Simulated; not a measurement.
A set of 12 reactions (redistribution), with CCSD(T)/CBS values in kJ/mol:

```
                                                                                                     reaction     ΔE
                                                    `C[CH2][Zn][Cl]` + `F[SiH3]` → `[F][Zn][Cl]` + `CC[SiH3]`   52.4
                                         `[NH2][GeH2][Si](N)(O)O` + `NBN` → `[NH2][GeH2][SiH](N)O` + `NB(N)O`   19.0
`[GeH3][SiH2][SiH2][SiH2][GeH3]` + `N[CH2][GeH2][SiH3]` → `[SiH3][GeH2][SiH2][SiH2][GeH3]` + `NC[SiH2][GeH3]`  -21.5
                            `C[Si@H](O)[Si@H](O)F` + `BO[Si](C)(O)O` → `C[SiH](O)O[Si](C)(O)O` + `B[SiH](O)F`   15.9
                              `C[Si@H](O)[Si@H](O)F` + `C[Te][SiH2]O` → `C[Te][SiH](O)F` + `C[SiH](O)[SiH2]O`    0.4
                                    `BO[SiH](C)F` + `O=[C](S)[AlH][OH]` → `BO[Si](C)(F)S` + `O=[CH][AlH][OH]`  -44.2
                                              `C[O][SnH2][CH]=N` + `CS[SiH3]` → `N=[CH][SnH3]` + `COCS[SiH3]`   90.8
                                 `C[Si@H](O)[Si@H](O)F` + `C=C(F)BCl` → `O[Si@H](Cl)[Si@@H](O)F` + `C=C(F)BC`  -15.4
  `[SiH3][N]([SiH3])[AlH][Cl]` + `[NH2][GeH]([F])[Cl]` → `[NH2][AlH][Cl]` + `[F][GeH]([Cl])[N]([SiH3])[SiH3]`   -4.0
                                      `OBN[SiH2]O` + `[CH3][Al]([OH])[OH]` → `O[SiH2][Al]([OH])[OH]` + `CNBO`  144.5
                                      `[CH3][GeH3]` + `C=C[NH][GeH2][F]` → `C=C[NH][GeH3]` + `[CH3][GeH2][F]`   12.9
                                  `C[SiH2]BO[SiH3]` + `FC(F)(F)[SiH3]` → `[SiH3]BO[SiH3]` + `C[SiH2]C(F)(F)F`  -12.4
```

Isolated molecules relaxed with PBE0-D4/def2-TZVP; ΔE leaves out vibrations. CBS: MP2 limit from def2 TZ/QZ plus the TZ coupled-cluster correction, frozen cores. This one scheme is used for every species. DFT in def2-TZVPP. B3LYP here is the variant with VWN-RPA as its local correlation; programs differ in this. def2 core potentials past Kr. For Ge, Sn, Te outer-core shells are correlated without core-valence functions, which leaves a few kJ/mol of doubt a bond. Scalar relativity is left out up to krypton. One conformer a species, not always the lowest.

Problem. Give the mean, mean absolute and largest difference (level minus CCSD(T)/CBS, kJ/mol) for: PBE-D4, PBE0-D4, B3LYP-D4, ωB97X-V, ωB97M-V, PBE0, HF/def2-TZVPP, MP2/def2-TZVPP, SCS-MP2/def2-TZVPP, CCSD(T)/def2-TZVPP, HF/def2-QZVPP, SCS-MP2/def2-QZVPP, HF/CBS(def2), MP2/CBS(def2). (Estimate.)

Solution. The program gave:
```csv
level,mean,mean absolute,largest
PBE-D4,0.9,7.4,-24.3
PBE0-D4,-0.8,5.2,-17.3
B3LYP-D4,0.5,3.7,-8.6
ωB97X-V,-1.6,3.1,-12.1
ωB97M-V,-0.4,2.7,-12.2
PBE0,-0.4,5.7,-18.7
HF/def2-TZVPP,-3.8,4.4,-14.0
MP2/def2-TZVPP,2.2,2.9,12.7
SCS-MP2/def2-TZVPP,1.0,2.3,9.9
CCSD(T)/def2-TZVPP,0.1,2.3,-10.3
HF/def2-QZVPP,-4.2,4.9,-15.1
SCS-MP2/def2-QZVPP,0.8,1.5,5.1
HF/CBS(def2),-4.2,5.0,-15.2
MP2/CBS(def2),2.0,2.5,11.3
```

The largest T1 diagnostic in the set is 0.017, for `O=[C](S)[AlH][OH]` (customary mark 0.02).

CCSD(T)/CBS is a level of theory with its own doubt, and the functionals carry their triple-zeta basis error, so these figures describe this set and don't rank the functionals.

Wall times of runs on species here (3 to 18 atoms): PBE-D4/def2-TZVPP single point (46 runs), 0.65 to 21 s each on 2 to 4 threads, plus one NVIDIA H100 GPU for 9 of the runs; B3LYP-D4/def2-TZVPP single point (46 runs), 0.85 to 18 s each on 2 to 4 threads, plus one NVIDIA H100 GPU for 9 of the runs; B97M-V/def2-TZVPP single point (32 runs), 2.5 to 19 s each on 2 to 4 threads, plus one NVIDIA H100 GPU for 5 of the runs; CCSD(T)/def2-QZVPP single point, 13 s on 2 threads; PBE0-D4/def2-TZVP relaxation (46 runs), 2.8 s to 3.8 min each on 2 to 4 threads, plus one NVIDIA H100 GPU for 10 of the runs; PBE0-D4/def2-TZVP vibrational analysis (29 runs), 7.5 s to 5.3 min each on 2 to 4 threads, plus one NVIDIA H100 GPU for 3 of the runs. They ran on various AMD EPYC, Arm Neoverse and Intel Xeon processors (where recorded). Some hosts and some GPUs were shared with other jobs. The program was a development build.
